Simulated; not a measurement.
An input meant for the cluster Hf2S2⁺ (charge 1, doublet).

```yaml
crystal:
  periodic: [false, false, false]
  atoms:
    - {symbol: Hf, position_ang: [-1.235233, 0.118446, -0.625712]}
    - {symbol: Hf, position_ang: [0.595671, -0.274835, 1.224977]}
    - {symbol: S, position_ang: [0.360657, -1.662823, -0.710271]}
    - {symbol: S, position_ang: [0.278916, 1.819212, 0.110996]}
basis:
  gaussian: {orbitals: def2-mTZVPP}
total_charge: 1
magnetization: {spin_polarized: true, initial_magnetization: 4}
hamiltonian: {xc: {name: HF}}
correlation: {method: ccsd}
```

```sh
$ dft run in.yaml --threads 4 --pin off --events-out ev --progress --plain --max-ram 3916MiB
```

Output, abridged:

```
Error: a molecule whose nuclei and cores have a total charge of 56 cannot have a net charge of 1 together with 4 unpaired electrons
```

**Question.** Something in this input is off. What?

**Answer.** The number of unpaired electrons doesn't fit the electron count. The input was rejected before any iteration.

The calculation behind this (4 atoms in its input) lasted 0.05 s of wall time on 4 threads of Arm Neoverse V1. The host was shared, so the time is rough. The program was a development build.
